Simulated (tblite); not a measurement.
Compound: C3H12N2OSi.
Z-matrix (Å and degrees, GFN2-xTB geometry), rows numbered from 1:
```
C 
C   1  1.5272
N   2  1.4451  1  113.26
Si  3  1.7202  2  123.82  1   -82.72
N   4  1.7284  3  113.33  2  -166.63
O   4  1.6245  3  100.98  2   -48.66
C   6  1.3934  4  126.06  3  -174.04
H   1  1.0873  2  110.52  3  -179.69
H   1  1.0887  2  110.38  3   -59.52
H   1  1.0871  2  109.83  3    60.03
H   2  1.0896  1  109.87  3  -119.53
H   2  1.0965  1  109.45  3   121.41
H   3  1.0091  2  111.07  1    61.75
H   4  1.4695  3  117.48  2    72.77
H   5  1.0081  4  117.05  3    63.76
H   5  1.0056  4  118.25  3   -70.11
H   7  1.0918  6  111.09  4    46.33
H   7  1.0933  6  110.62  4   -74.23
H   7  1.0914  6  108.14  4   166.35
```

Calculated harmonic vibrations of the isolated species, GFN2-xTB (tblite), most abundant isotopes, no scaling. Against measured fundamentals such values can be off by several per cent, at times by over 20. Modes of hydrogen on silicon can be 10 to 20 % off. One conformer, not necessarily the lowest.

Harmonic wavenumbers (cm⁻¹): 44.2, 73.5, 81.4, 92.9, 132.5, 161.3, 183.0, 217.4, 266.9, 294.4, 361.7, 413.9, 548.1, 573.4, 687.5, 721.7, 730.8, 800.0, 834.7, 863.0, 900.7, 981.3, 1069.8, 1102.0, 1137.9, 1143.6, 1159.4, 1174.3, 1245.2, 1327.6, 1387.8, 1399.8, 1417.7, 1480.7, 1483.3, 1492.8, 1493.6, 1502.4, 1533.8, 2186.9, 2909.1, 2940.0, 2962.7, 2977.9, 3003.7, 3023.0, 3035.0, 3042.8, 3445.4, 3474.9, 3523.2.

A = 3227, B = 1324, C = 1051 MHz; mass 120.072 u (most abundant isotopes); point group C1, symmetry number 1.

Problem. What is the zero-point energy?

Solution. Half the sum of the wavenumbers: 34520 cm⁻¹ = 98.70 kcal/mol.

Problem. Give the ideal-gas entropy at 350 K and 1 bar in the rigid-rotor, harmonic-oscillator model (classical rotation).

Solution. Translation 41.09, rotation 29.14, vibration 40.07: S = 110.3 cal/(mol K).

Problem. And Cp and H(350 K) − H(0)?

Solution. Cp = 44.33 cal/(mol K), of which vibrations give 36.38 (their classical limit is 51 R = 101.3); H(350 K) − H(0) = 9.76 kcal/mol without the zero-point energy, 6.98 from vibrations.

Problem. What must be added to the electronic energy to get the Gibbs energy at 350 K and 1 bar?

Solution. ZPE + [H(350 K) − H(0)] − T·S = 98.70 + 9.76 − 38.60 = 69.86 kcal/mol.

Problem. Which modes carry the vibrational entropy at 350 K?

Solution. 44.2 cm⁻¹: 5.38; 73.5 cm⁻¹: 4.37; 81.4 cm⁻¹: 4.17; 92.9 cm⁻¹: 3.91; 132.5 cm⁻¹: 3.22; 161.3 cm⁻¹: 2.84 cal/(mol K); the other 45 give 16.17 together.

Problem. Blend soft modes into free rotors: weight 1/[1 + (100 cm⁻¹/ν̃)⁴] for the oscillator and the rest for a rotor with moment μB/(μ + B), μ = h/(8π²ν), B = 10⁻⁴⁴ kg m². What vibrational entropy results?

Solution. 36.46 cal/(mol K) in place of 40.07, which changes −T·S at 350 K by +1.26 kcal/mol.

Hindered rotation and anharmonicity are outside this model. Other conformers, if any are populated, would add a mixing term that is left out. The structure is chiral; the term R ln 2 for an equal mix with its mirror image is left out.

Time: 0.83 s wall. Hardware: one thread, Intel Xeon at 2.70 GHz (x86_64), on a shared host. This covers the Hessian and the dipole derivatives.
